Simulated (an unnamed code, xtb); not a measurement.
Two structures of CHAlBF

We compare a, `[F][Al]1[B]=[CH]1`, a singlet, with b, a singlet given by its coordinates. Both are isolated molecules in the gas phase, relaxed with B3LYP-D3(BJ)/def2-SVP.

a (Å):

```yaml
atoms:
  - { symbol: C, position_ang: [0.7115, -0.6043, -1.5452] }
  - { symbol: Al, position_ang: [-1.0134, -1.0846, -0.6444] }
  - { symbol: B, position_ang: [-0.1739, -1.3030, -2.3502] }
  - { symbol: F, position_ang: [-1.8660, -0.9768, 0.7687] }
  - { symbol: H, position_ang: [1.6130, -0.0761, -1.2388] }
```

b (Å):

```json
{"atom": "C", "x (Å)": "0.5320", "y (Å)": "0.0855", "z (Å)": "-0.6317"}
{"atom": "Al", "x (Å)": "-0.9898", "y (Å)": "-0.7664", "z (Å)": "-0.2853"}
{"atom": "B", "x (Å)": "0.8813", "y (Å)": "-0.7435", "z (Å)": "-1.6821"}
{"atom": "F", "x (Å)": "-2.4342", "y (Å)": "-1.3900", "z (Å)": "0.2187"}
{"atom": "H", "x (Å)": "1.3363", "y (Å)": "-1.3476", "z (Å)": "-2.5995"}
```

Close contacts (Å): C1–Al2 1.78, C1–B3 1.38, Al2–B3 2.34, Al2–F4 1.65, B3–H5 1.19.

**Question.** Estimate E(b) − E(a) at the level CCSD(T)/def2-TZVPP.

**Answer.** Calculated at CCSD(T)/def2-TZVPP: E(b) − E(a) = −3.3 kcal/mol, so structure b lies lower.

Level by level:

```csv
level,geometry,E(b) − E(a) (kcal/mol),departure from the last row (kcal/mol),"job, with rough time for the two"
B3LYP-D3(BJ)/def2-SVP,B3LYP-D3(BJ)/def2-SVP,−3.8,−0.5,"optimisation, 1.9 min"
HF/def2-TZVPP,B3LYP-D3(BJ)/def2-SVP,−6.7,−3.4,part of the CCSD(T) run
MP2/def2-TZVPP,B3LYP-D3(BJ)/def2-SVP,−5.0,−1.7,part of the CCSD(T) run
CCSD(T)/def2-TZVPP,B3LYP-D3(BJ)/def2-SVP,−3.3,,"single point, 2.1 min"
```

None of the levels shown reverses the order. The largest departure from CCSD(T)/def2-TZVPP is that of HF/def2-TZVPP, 3.4 kcal/mol. Levels run at GFN2-xTB geometries aren't shown.

With harmonic frequencies from B3LYP-D3(BJ)/def2-SVP (ideal gas, rigid rotor, one conformer each, 298.15 K, 1 atm): on the last row, ΔE + ΔZPE = −4.1, ΔH = −4.0, ΔG = −4.3 kcal/mol.

The correlated steps freeze 8 core orbitals. Codes used: unnamed code; the last row on 1 thread of AMD EPYC (Zen 3) on a shared host.

The machines were shared, and the unnamed code was a development build.
